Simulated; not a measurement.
Species: Es2+. Configuration: [Rn] 5f9 6d2 (not the ground configuration). All-electron calculation, Dirac Kohn-Sham, PBE, spin-unpolarised, spherical densities, point nucleus; open shells fill j = l - 1/2 first. Program: a radial shooting solver on a logarithmic mesh with Libxc functionals.

Radial electron density D(r) = 4 pi r^2 rho(r):

```
   r/bohr * D(r) (the largest magnitude, 195, reaches the edge; | marks zero)
 0.002377 |                        *
 0.003221 |                               *
   0.0044 |                                      *
 0.005964 |                                           *
 0.008147 |                                            *
  0.01104 |                                          *
  0.01508 |                                      *
  0.02044 |                                        *
  0.02793 |                                                 *
  0.03785 |                                                      *
  0.05171 |                                                *
  0.07008 |                                            *
  0.09574 |                                                    *
   0.1298 |                                                *
   0.1773 |                                  *
   0.2402 |                                       *
   0.3282 |                               *
   0.4448 |               *
   0.6077 |             *
   0.8236 |         *
    1.125 |     *
    1.525 |  *
    2.083 |*
    2.823 *
    3.857 *
    5.227 *
    7.141 *
```

D(r) has 4 maxima, at r = 0.00758, 0.0379, 0.106, 0.258 bohr, and minima at 0.0162, 0.0663, 0.186 bohr, inside which lie 2.12, 10.78, 30.21 electrons.

The run behind this took 0.3 s of wall time on one thread (processor not recorded).
